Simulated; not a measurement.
As, configuration [Ar] 3d10 4s2 4p3 (the NIST ground configuration). Calculated with a radial shooting solver on a logarithmic mesh with Libxc functionals: scalar-relativistic Kohn-Sham, BLYP, spin-polarised, spherical densities, point nucleus; open shells are filled with parallel spins first.

Local quantities along the radius. ELF = 1/(1 + alpha^2) is the electron localisation function; alpha = (tau - tau_W)/tau_unif compares the Pauli kinetic energy density with that of the uniform gas (summed over spins); 4 pi r^2 rho is in e/bohr; -r V(r) is the screened charge that the Kohn-Sham potential of spin up presents (atomic units); r v_xc is r times the local exchange-correlation potential of spin up (hartree bohr). tau is taken from the large components.

| r (bohr) | ELF | alpha | 4 pi r^2 rho | -r V(r) | r v_xc |
|---|---|---|---|---|---|
| 0.003995 | 1.000 | 0.02100 | 4.358 | 32.49 | -0.1504 |
| 0.005286 | 0.999 | 0.02329 | 6.892 | 32.31 | -0.1806 |
| 0.006994 | 0.999 | 0.02700 | 10.60 | 32.08 | -0.2178 |
| 0.00918 | 0.999 | 0.03284 | 15.56 | 31.78 | -0.2611 |
| 0.01215 | 0.998 | 0.04307 | 22.05 | 31.38 | -0.3125 |
| 0.01607 | 0.996 | 0.06179 | 29.38 | 30.86 | -0.3688 |
| 0.0211 | 0.991 | 0.09784 | 35.97 | 30.22 | -0.4243 |
| 0.02791 | 0.969 | 0.1798 | 40.18 | 29.40 | -0.4757 |
| 0.03693 | 0.873 | 0.3806 | 40.05 | 28.38 | -0.5138 |
| 0.04848 | 0.589 | 0.8350 | 36.37 | 27.17 | -0.5351 |
| 0.06414 | 0.314 | 1.477 | 33.10 | 25.68 | -0.5520 |
| 0.08487 | 0.357 | 1.342 | 35.70 | 23.95 | -0.6152 |
| 0.1114 | 0.631 | 0.7644 | 43.45 | 22.05 | -0.7510 |
| 0.1474 | 0.791 | 0.5135 | 47.67 | 19.82 | -0.8565 |
| 0.195 | 0.700 | 0.6540 | 39.97 | 17.37 | -0.8727 |
| 0.256 | 0.321 | 1.453 | 27.85 | 14.82 | -0.8232 |
| 0.3387 | 0.297 | 1.540 | 25.07 | 12.13 | -0.8597 |
| 0.4481 | 0.661 | 0.7158 | 30.21 | 9.519 | -1.076 |
| 0.5882 | 0.775 | 0.5383 | 28.35 | 7.118 | -1.148 |
| 0.7783 | 0.657 | 0.7218 | 17.50 | 5.110 | -1.060 |
| 1.03 | 0.317 | 1.468 | 7.891 | 3.633 | -0.9002 |
| 1.352 | 0.223 | 1.866 | 4.072 | 2.611 | -0.8267 |
| 1.788 | 0.601 | 0.8140 | 2.974 | 1.910 | -0.9020 |
| 2.366 | 0.814 | 0.4787 | 2.020 | 1.349 | -0.8909 |
| 3.106 | 0.749 | 0.5782 | 1.000 | 0.9376 | -0.7751 |
| 4.11 | 0.482 | 1.037 | 0.3232 | 0.6338 | -0.5944 |
| 5.438 | 0.138 | 2.495 | 0.06506 | 0.4138 | -0.4077 |
| 7.137 | 0.014 | 8.296 | 0.007893 | 0.2750 | -0.2744 |
| 9.443 | 0.000 | 46.77 | 0.0004329 | 0.1813 | -0.1813 |

On this mesh the ELF has minima near r = 0.073, 0.30, 1.2 bohr, which separate the shells, and maxima near 0.15 (0.79), 0.59 (0.78), 2.4 (0.81).

Self-consistent cycle (total energy in hartree, residual of the potential): 1: -2259.909000, 3e+00; 2: -2260.899900, 2e+00; 3: -2261.254315, 5e-01; 4: -2261.268667, 1e-01; 5: -2261.269699, 6e-02; 6: -2261.270150, 3e-02; 7: -2261.270295, 8e-05; 8: -2261.270294, 6e-04; 9: -2261.270295, 2e-05; 10: -2261.270295, 9e-06; 11: -2261.270295, 2e-06; 12: -2261.270295, 2e-08; 13: -2261.270295, 1e-08; 14: -2261.270295, 1e-09.

The calculation behind this took 0.18 s (wall time) on one thread of Arm Neoverse V2. The host was shared with other jobs, which can slow a run.
